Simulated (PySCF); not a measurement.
Nuclear quadrupole coupling in `FC[C@H]1C[SiH2]N[SiH2]1`

Species: C₃H₁₀FNSi₂.
Numbering: `[F:1][CH2:2][C@H:3]1[CH2:4][SiH2:5][NH:6][SiH2:7]1` (hydrogens: H8, H9 on C2; H10 on C3; H11, H12 on C4; H13, H14 on Si5; H15 on N6; H16, H17 on Si7)

Cartesian coordinates in Å at the GFN2-xTB level; atoms count from 1:
```
atom  x, y, z in Å
F1     2.7245    1.2424   -0.5672
C2     2.1250    0.0205   -0.3461
C3     0.6225    0.1219   -0.5279
C4    -0.0535   -1.2234   -0.2480
Si5   -1.9075   -0.9175    0.0495
N6    -1.7336    0.6899    0.6751
Si7   -0.1852    1.4635    0.5670
H8     2.3850   -0.2686    0.6779
H9     2.5866   -0.6809   -1.0520
H10    0.4378    0.3870   -1.5738
H11    0.3838   -1.6565    0.6541
H12    0.1427   -1.9296   -1.0559
H13   -2.6975   -0.9351   -1.1879
H14   -2.4911   -1.8090    1.0554
H15   -2.5139    1.1721    1.0839
H16    0.4527    1.5734    1.8833
H17   -0.2855    2.7620   -0.0970
```

Field gradients from the PBE0/pcSseg-1 density (PySCF, non-relativistic), principal values in atomic units, ordered |Vxx| ≤ |Vyy| ≤ |Vzz|:

| atom | Vxx | Vyy | Vzz |
| --- | --- | --- | --- |
| N6 | 0.2492 | 0.5148 | -0.7640 |

Problem. Find the asymmetry η = (Vxx − Vyy)/Vzz and the couplings χ = eQV/h (234.96 MHz × Q in barn × V in au), with Q(14N) = 0.02044 b.

Solution. 
```json
{"atom": "N6", "environment": "nitrogen bridging silicon atoms", "nucleus": "14N", "η": "0.35", "χzz (MHz)": "-3.669", "χxx (MHz)": "1.197", "χyy (MHz)": "2.472"}
```

Problem. What is Vzz at N6 in SI units (1 au = 9.71736 × 10²¹ V/m²)?

Solution. -0.7640 au = -7.424 × 10²¹ V/m².

Were the hydrogens deuterons (Q(2H) = 0.00286 b), χzz would run from 106 kHz (H13 and H16) to 299 kHz (H15).

The structure is a single GFN2-xTB conformer in the gas phase; no vibrational or solvent corrections. GFN2-xTB bond lengths can be off by several hundredths of an ångström, more for odd bonds, and the gradients follow them. The basis is small and wasn't made for field gradients, so the couplings can be 20 % off.

These values come from a run that also computed NMR shieldings. On an Arm Neoverse V2 with one thread, shared host with 96 logical CPUs at a one-minute load of 33, this took 27 s of wall time (grids of density and orbitals included) and 0.99 GiB of memory at its peak.
